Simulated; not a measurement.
Results of a calculation; reference values are marked as such.
Es24+, 75 electrons, occupied as [Xe] 4f14 5d7 (the NIST ground configuration).

Level of theory: Dirac Kohn-Sham, PBE, spin-unpolarised, spherical densities, point nucleus; open shells are shared between the two j in proportion to 2j + 1 (a radial shooting solver on a logarithmic mesh with Libxc functionals).

Energy parts (hartree):
total: -33796.6025
kinetic: 43555.7997
electron-nucleus: -87576.0979
Hartree: 10749.9720
exchange-correlation: -526.2763

Orbitals (lengths in bohr, moments of r in powers of bohr; <r^-3> diverges for s and p1/2; r(max) is where P^2 peaks; r(90%) holds 90 % of the orbital's charge):
orbital  occ.  eigenvalue (hartree)  r(90%)      <r>    r(max)  <r^-3>
1s1/2       2             -5129.260  0.0227  0.01216  0.007033       -
2s1/2       2             -1003.433  0.0800  0.05020   0.04315       -
2p1/2       2             -969.9605  0.0688  0.04023   0.03012       -
2p3/2       4             -765.7151  0.0838  0.05148   0.04002   46280
3s1/2       2             -275.3212   0.194   0.1312    0.1224       -
3p1/2       2             -260.2332   0.187   0.1228    0.1128       -
3p3/2       4             -212.2122   0.214   0.1429    0.1323   11880
3d3/2       4             -189.2844   0.191   0.1227    0.1011    2129
3d5/2       6             -180.0021   0.198   0.1284    0.1062    1564
4s1/2       2             -88.71194   0.405   0.2827    0.2711       -
4p1/2       2             -81.79093   0.406   0.2799    0.2665       -
4p3/2       4             -68.70812   0.458   0.3178    0.3031    3295
4d3/2       4             -58.00222   0.460   0.3112    0.2896   565.2
4d5/2       6             -55.65818   0.475   0.3220    0.2997   403.3
4f5/2       6             -41.59271   0.466   0.3038    0.2498   104.9
4f7/2       8             -40.93822   0.472   0.3089    0.2541   97.21
5s1/2       2             -35.80841   0.785   0.5606    0.5459       -
5p1/2       2             -32.89286   0.809   0.5738    0.5559       -
5p3/2       4             -29.16018   0.896   0.6384    0.6219   960.7
5d3/2     2.8             -24.77407   0.954   0.6715    0.6471   153.5
5d5/2     4.2             -24.14188   0.978   0.6892    0.6653   110.1

The highest occupied level is 5d5/2 at -656.93 eV. The density falls to 0.001 e/bohr^3 at r = 1.61 bohr. Summed over all electrons, <r^2> = 10.81 bohr^2, which gives a Langevin (diamagnetic) susceptibility term of -8.56 x 10^-6 cm^3/mol. For comparison, the ionisation energy in NIST's Atomic Spectra Database is 672 eV (theoretical). In exact Kohn-Sham theory the highest level is minus the ionisation energy, but local and semilocal functionals leave it too shallow, through self-interaction and a potential that decays too fast; potentials with the right tail come closer.

Beside tabulated values, note that spin-unpolarised runs miss the spin-polarisation part of the exchange energy of open shells.

Timing: the run behind this took 0.18 s on one thread (processor not recorded).
